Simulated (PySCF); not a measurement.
Structure with atom numbers: `[F:1][c:2]1[cH:3][cH:4][cH:5][n:6][cH:7]1`. Hydrogens are named by the atom that carries them.

Non-relativistic, gas phase, a single conformation. Geometry: GFN2-xTB; NMR shieldings at PBE0/pcSseg-1/GIAO; PySCF.

Scale: TMS for 13C (σ = 186.93 ppm) (reference shieldings calculated alike).

Task: Do the 13C shifts follow the atomic charges (in e)? Tabulate both.

Result: 
```tsv
atoms	hybridisation	δ (ppm)	σ para (ppm)	Hirshfeld	IAO	Mulliken	ESP-fitted
C2	sp2	169.3	-237	+0.09	+0.27	+0.22	-0.05
C5	sp2	151.1	-215	+0.01	-0.02	+0.15	+0.45
C7	sp2	144.5	-210	-0.00	-0.05	+0.10	+0.37
C4	sp2	129.3	-200	-0.04	-0.17	-0.16	-0.55
C3	sp2	128.7	-197	-0.05	-0.17	-0.08	+0.14
```

Correlation coefficients of δ with charge over these carbons: Hirshfeld +0.99, IAO +0.97, Mulliken +0.93, ESP-fitted +0.29; with the paramagnetic shielding -0.99. With so few points these coefficients are fragile. Charge is one influence among several: hybridisation and low-lying excitations act through the paramagnetic term.

Shifts are as computed. Against solution values, carbons near 30 ppm lie about +3 ppm off and those near 130 ppm about +5 ppm. Of 1211 compounds with measured shifts, 218 miss one by over three times the rms of a fit or turn the order of signals round; such compounds aren't used in these exercises.

The PBE0/pcSseg-1 NMR shielding run behind this (11 atoms in its input) took 13 s (wall time) on one thread (processor not recorded).
